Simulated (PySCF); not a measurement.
Molecule: `InChI=1S/C6H13N/c7-6-4-2-1-3-5-6/h6H,1-5,7H2`.

Numbering as in the mapped SMILES `[NH2:1][CH:2]1[CH2:3][CH2:4][CH2:5][CH2:6][CH2:7]1` (H(Xn): hydrogen on atom n). Ha(C3), Ha(C4), Ha(C5), Ha(C6), Ha(C7) are cis to N1 on the ring; Hb(C3), Hb(C4), Hb(C5), Hb(C6), Hb(C7) are trans to N1 on the ring.

Geometry PBE0-D3(BJ)/def2-SVP throughout; GIAO in PySCF 2.14, gas phase, one conformer, non-relativistic; equivalent atoms averaged; basis pcSseg-1.

For orientation, B97-2 gives these shifts δ (against NH3, TMS at the same level): N1 57.0, C2 52.2, H(C2) 2.07, Hb(C3)/Hb(C7) 1.73, Hb(C5) 1.46, Hb(C4)/Hb(C6) 1.20, Ha(C5) 0.96, Ha(C3)/Ha(C7) 0.65, H(N1) 0.19 ppm.

A run gave: N1 51.3, C2 48.9, H(C2) 2.00, Hb(C3)/Hb(C7) 1.65, Hb(C5) 1.36, Hb(C4)/Hb(C6) 1.08, Ha(C5) 0.89, Ha(C3)/Ha(C7) 0.60, H(N1) 0.15 ppm (shifts δ (against NH3, TMS at the same level)).

Which functional was used in that run?
A. OPBE
B. CAM-B3LYP
C. PBE0
D. LC-wPBE

## Answers

D. C2 tells them apart best: LC-wPBE gives 48.9, CAM-B3LYP gives 53.1, OPBE gives 51.5, PBE0 gives 52.3 ppm.

Wall times with 20 atoms in the input: B97-2/pcSseg-1 NMR shielding, 23 s; PBE0/pcSseg-1 NMR shielding, 28 s; CAM-B3LYP/pcSseg-1 NMR shielding, 31 s; LC-wPBE/pcSseg-1 NMR shielding, 34 s; OPBE/pcSseg-1 NMR shielding, 39 s. They ran on one thread (processor not recorded). The times give a sense of scale, and aren't a controlled comparison.
